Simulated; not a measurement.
`CB(O)[SiH2]O` + `CNC=[Se]` → `CB(O)C=[Se]` + `CN[SiH2]O`  (redistribution)

Computed with an electronic-structure code on PBE0-D4/def2-TZVP structures; ΔE is electronic, products minus reactants. CCSD(T)/CBS adds triple-zeta CCSD(T) − MP2 to the extrapolated MP2 energy (def2 sets, frozen cores). DFT in def2-TZVPP. B3LYP here is the variant with VWN-RPA as its local correlation; programs differ in this. For Se outer-core shells are correlated without core-valence functions, which leaves a few kJ/mol of doubt a bond. Scalar relativity is left out up to krypton. Each species was taken in one conformer, which may not be the lowest.

```csv
level,ΔE (kJ/mol),difference from CCSD(T)/CBS
PBE-D4,-33.6,34.4
B3LYP-D4,-49.5,18.5
ωB97X-V,-49.5,18.5
ωB97M-V,-58.0,10.0
B2PLYP,-58.7,9.3
PBE,-33.9,34.1
r2SCAN,-42.6,25.4
HF/def2-TZVPP,-63.1,4.9
MP2/def2-TZVPP,-71.2,-3.2
CCSD(T)/def2-TZVPP,-69.2,-1.2
HF/def2-QZVPP,-64.1,3.9
MP2/def2-QZVPP,-70.9,-2.9
SCS-MP2/def2-QZVPP,-73.6,-5.6
HF/CBS(def2),-64.3,3.7
MP2/CBS(def2),-70.0,-2.0
CCSD/CBS(def2),-68.7,-0.7
CCSD(T)/CBS,-68.0,0
```

Largest T1 diagnostic among the species: 0.016.

From PBE to PBE0 (25 % exact exchange), in def2-TZVPP and without D4, ΔE moves by −6.6 kJ/mol. In def2-TZVPP, CCSD(T) changes the Hartree–Fock value by −6.0 kJ/mol (the triples alone add +0.7 kJ/mol) and MP2 changes it by −8.1 kJ/mol.

CCSD(T)/CBS has its own doubt, a few kJ/mol and more with outer-core shells, so smaller differences from it don't rank the levels.

Wall-clock times of runs on species here (9 to 12 atoms): PBE-D4/def2-TZVPP single point (4 runs), 1.9 to 2.7 s each; wB97X-V/def2-TZVPP single point (4 runs), 5.5 to 9 s each; MP2/def2-QZVPP single point (4 runs), 17 to 26 s each; CCSD(T)/def2-TZVPP single point (4 runs), 57 s to 5.7 min each. They ran on 2 to 4 threads of various Arm Neoverse and Intel Xeon processors. The hosts were shared with other jobs. The program was a development build.
